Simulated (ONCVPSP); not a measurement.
# Pseudopotential generation for strontium (Sr): ONCV, PBE, scalar-relativistic.

Sr (Z = 38), optimised norm-conserving Vanderbilt (ONCV), made with ONCVPSP 4.0.1 (PBE, scalar-relativistic). Core [Ar] 3d10 4s2, reference 4p6 5s1.75 (charge +0.25). Waves: 5s: rc 3.60 bohr, ncon 4, nbas 8, qcut 1.4 1/bohr, 2 projectors, debl 1.2 Ha; 4p: rc 2.15 bohr, ncon 3, nbas 6, qcut 8.1 1/bohr, 2 projectors, debl 3.3 Ha; d scattering state at 0.1 Ha: rc 3.25 bohr, ncon 4, nbas 8, qcut 3.1 1/bohr, 2 projectors, debl 1.3 Ha. Local part: polynomial inside 1.70 bohr (lpopt 5, dvloc0 4 Ha). Core correction: Teter function, fcfact 4, rcfact 1.6.

In the d channel the program set the typed energies aside and used -0.094, 1.206 Ha.

All-electron outer shells of the reference configuration (PBE, scalar-relativistic, ld1.x):

| shell | level (eV) | outermost node (bohr) | outermost maximum (bohr) |
| --- | --- | --- | --- |
| 4p | -24.28 | 0.61 | 1.33 |
| 5s | -4.67 | 1.65 | 3.62 |

**Question.** Estimate the cutoffs (Ha) at which the residual kinetic energy of the hardest occupied pseudo-wave falls to 1 and 0.1 mHa per electron.

**Answer.** 12 Ha and 17 Ha.

**Question.** What does a ghost test show?

**Answer.** No bound ghost flagged; GHOST(+) flagged for s at 29.9 eV.

**Question.** Which valence shell sets the plane-wave cutoff?

**Answer.** 4p: 12 Ha for 1 mHa per electron, against 3 Ha for 5s.

**Question.** Tests: 4p6 5s2; 4p6 5s1; 4p6 5s0; 4p6 4d1 5s1. Which has the largest error in its energy relative to the reference configuration, and how large is it?

**Answer.** 4p6 5s0, with +21 meV (all-electron minus pseudo) on +15.87 eV.

The ONCVPSP run behind this took 3.2 s (wall time) on one thread (processor not recorded).
